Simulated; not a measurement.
`[Cl][Ge]([Cl])([Cl])[SeH]` + `FC1O[SiH2]1` → `FC1([SeH])O[SiH2]1` + `[Cl][GeH]([Cl])[Cl]`  (formal exchange of groups at the Se–Ge bond)

Gas-phase electronic energies from the program, PBE0-D4/def2-TZVP geometries. CCSD(T)/CBS is the MP2 limit (def2-TZVPP, def2-QZVPP) plus CCSD(T) − MP2 in def2-TZVPP, frozen cores. Functionals use def2-TZVPP. For Ge, Se outer-core shells are correlated without core-valence functions, which leaves a few kJ/mol of doubt a bond. Scalar relativity is left out up to krypton. One conformer a species, not always the lowest.

```
             level  ΔE (kJ/mol)
         r2SCAN-D4         98.5
               PBE         95.3
            r2SCAN         98.1
     HF/def2-TZVPP        105.7
    MP2/def2-TZVPP        102.3
    MP2/def2-QZVPP        102.7
SCS-MP2/def2-QZVPP        100.1
    CCSD/CBS(def2)        101.0
```

Question: What does CCSD(T)/CBS give? (Estimate.)

Answer: the program gave: +99.6 kJ/mol. The listed levels differ from it by -1.1, -4.3, -1.5, 6.1, 2.7, 3.1, 0.5, 1.4 kJ/mol.

Largest T1 diagnostic among the species: 0.015.

In def2-TZVPP, CCSD(T) changes the Hartree–Fock value by −7.2 kJ/mol (the triples alone add −1.4 kJ/mol) and MP2 changes it by −3.4 kJ/mol. The D4 term adds +3.2 kJ/mol with B3LYP and +2.0 kJ/mol with PBE0; it sums over pairs of atoms, weighted by their polarisabilities, and B3LYP, whose exchange is more repulsive, gets the larger term.

B3LYP here is the variant with VWN-RPA as its local correlation; programs differ in this.

CCSD(T)/CBS has its own doubt, a few kJ/mol and more with outer-core shells, so smaller differences from it don't rank the levels.

Wall times of runs on species here (5 to 8 atoms): PBE0-D4/def2-TZVPP single point (4 runs), 2.2 to 7 s each; MP2/def2-QZVPP single point (4 runs), 13 to 27 s each; PBE0-D4/def2-TZVP relaxation (4 runs), 21 to 43 s each; PBE0-D4/def2-TZVP vibrational analysis (3 runs), 78 s to 2.7 min each. They ran on 2 to 4 threads of Arm Neoverse V1 or Arm Neoverse V2 (where recorded). Some hosts were shared, so the times are rough. The program was a development build.
